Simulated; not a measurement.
Born–Oppenheimer molecular dynamics of ClF₂HSi (5 atoms, charge 0, multiplicity 1). It starts from a relaxed structure.

These are results of an electronic-structure code, RKS B3LYP-D4/STO-3G, not measurements.

| Property | Result |
| --- | --- |
| ensemble | NVT, Langevin thermostat |
| time step | 0.5 fs |
| steps asked | 150 |
| set temperature | 400 K |
| friction | 0.001 /fs |
| seed | 671565 |

Frames 0.5 fs apart, positions in Å, forces in eV/Å.

Velocities at 5.0 fs (Å/ps):

```
Si -1.46 1.05 2.29
H -0.77 10.25 5.94
Cl 3.46 2.75 -1.69
F 1.19 -2.03 -3.02
F -5.12 -6.25 3.63
```

```xyz
5
Properties=species:S:1:pos:R:3:forces:R:3 time_fs=5.0 energy_less_start_eV=0.049 T=236
Si -0.010 0.008 0.041 0.04 -1.24 -0.85
H 0.027 0.065 1.482 0.03 -0.09 0.22
Cl 2.014 0.015 -0.699 -0.57 -0.06 0.24
F -0.755 1.300 -0.578 -0.20 0.26 -0.15
F -0.790 -1.347 -0.546 0.70 1.14 0.54
5
Properties=species:S:1:pos:R:3:forces:R:3 time_fs=5.5 energy_less_start_eV=0.057 T=229
Si -0.011 0.008 0.042 0.06 -1.33 -0.83
H 0.027 0.070 1.486 0.03 -0.10 0.16
Cl 2.016 0.016 -0.700 -0.62 -0.07 0.26
F -0.755 1.299 -0.579 -0.22 0.28 -0.16
F -0.792 -1.350 -0.544 0.75 1.22 0.58
5
Properties=species:S:1:pos:R:3:forces:R:3 time_fs=6.0 energy_less_start_eV=0.064 T=221
Si -0.011 0.009 0.043 0.07 -1.40 -0.80
H 0.027 0.074 1.490 0.03 -0.11 0.09
Cl 2.017 0.018 -0.701 -0.66 -0.08 0.27
F -0.754 1.298 -0.581 -0.23 0.29 -0.17
F -0.795 -1.353 -0.542 0.79 1.29 0.61
5
Properties=species:S:1:pos:R:3:forces:R:3 time_fs=6.5 energy_less_start_eV=0.071 T=213
Si -0.012 0.009 0.044 0.08 -1.46 -0.75
H 0.027 0.079 1.494 0.02 -0.12 0.00
Cl 2.019 0.019 -0.701 -0.70 -0.08 0.29
F -0.754 1.297 -0.583 -0.24 0.30 -0.18
F -0.797 -1.355 -0.539 0.84 1.36 0.63
5
Properties=species:S:1:pos:R:3:forces:R:3 time_fs=7.0 energy_less_start_eV=0.079 T=216
Si -0.012 0.009 0.045 0.09 -1.51 -0.69
H 0.026 0.083 1.498 0.02 -0.13 -0.09
Cl 2.021 0.020 -0.702 -0.74 -0.09 0.31
F -0.753 1.296 -0.584 -0.25 0.31 -0.18
F -0.800 -1.358 -0.537 0.87 1.41 0.66
5
Properties=species:S:1:pos:R:3:forces:R:3 time_fs=7.5 energy_less_start_eV=0.086 T=205
Si -0.013 0.009 0.046 0.10 -1.55 -0.63
H 0.025 0.086 1.503 0.02 -0.13 -0.18
Cl 2.022 0.022 -0.703 -0.77 -0.09 0.32
F -0.753 1.296 -0.586 -0.26 0.31 -0.18
F -0.802 -1.360 -0.535 0.91 1.46 0.68
5
Properties=species:S:1:pos:R:3:forces:R:3 time_fs=8.0 energy_less_start_eV=0.093 T=193
Si -0.013 0.009 0.047 0.10 -1.57 -0.58
H 0.023 0.090 1.508 0.02 -0.14 -0.27
Cl 2.023 0.023 -0.704 -0.81 -0.10 0.34
F -0.752 1.295 -0.588 -0.26 0.30 -0.18
F -0.804 -1.363 -0.532 0.94 1.51 0.69
5
Properties=species:S:1:pos:R:3:forces:R:3 time_fs=8.5 energy_less_start_eV=0.100 T=175
Si -0.013 0.008 0.048 0.11 -1.58 -0.54
H 0.022 0.093 1.512 0.03 -0.15 -0.34
Cl 2.025 0.025 -0.704 -0.84 -0.11 0.35
F -0.751 1.294 -0.590 -0.25 0.29 -0.17
F -0.806 -1.365 -0.530 0.96 1.54 0.70
5
Properties=species:S:1:pos:R:3:forces:R:3 time_fs=9.0 energy_less_start_eV=0.105 T=165
Si -0.014 0.008 0.049 0.11 -1.58 -0.52
H 0.021 0.095 1.515 0.03 -0.15 -0.39
Cl 2.026 0.026 -0.705 -0.87 -0.11 0.36
F -0.751 1.293 -0.592 -0.25 0.27 -0.17
F -0.808 -1.366 -0.527 0.98 1.57 0.71
5
Properties=species:S:1:pos:R:3:forces:R:3 time_fs=9.5 energy_less_start_eV=0.110 T=157
Si -0.014 0.007 0.050 0.11 -1.56 -0.52
H 0.020 0.097 1.517 0.03 -0.16 -0.42
Cl 2.027 0.028 -0.706 -0.90 -0.12 0.38
F -0.751 1.293 -0.593 -0.24 0.25 -0.15
F -0.810 -1.368 -0.524 1.00 1.59 0.72
5
Properties=species:S:1:pos:R:3:forces:R:3 time_fs=10.0 energy_less_start_eV=0.113 T=155
Si -0.015 0.007 0.051 0.11 -1.53 -0.54
H 0.019 0.099 1.518 0.03 -0.16 -0.43
Cl 2.028 0.029 -0.706 -0.93 -0.13 0.39
F -0.751 1.292 -0.595 -0.23 0.22 -0.14
F -0.811 -1.369 -0.522 1.01 1.60 0.72
5
Properties=species:S:1:pos:R:3:forces:R:3 time_fs=10.5 energy_less_start_eV=0.115 T=154
Si -0.015 0.006 0.051 0.12 -1.49 -0.58
H 0.018 0.100 1.518 0.03 -0.16 -0.41
Cl 2.029 0.030 -0.707 -0.95 -0.13 0.40
F -0.750 1.292 -0.597 -0.21 0.19 -0.12
F -0.813 -1.371 -0.519 1.01 1.59 0.71
```

Of the whole run (75 fs, mean temperature of the second half 234 K): The mean temperature of the second half is 42 % below the set value. A run of 0.075 ps of so small a system gives no equilibrium averages. Limits of this set-up: minimal basis.

Time of the run: 2.4 min on 1 thread of AMD EPYC 7B13 (Zen 3), with other jobs on the host, peak memory 0.11 GiB.
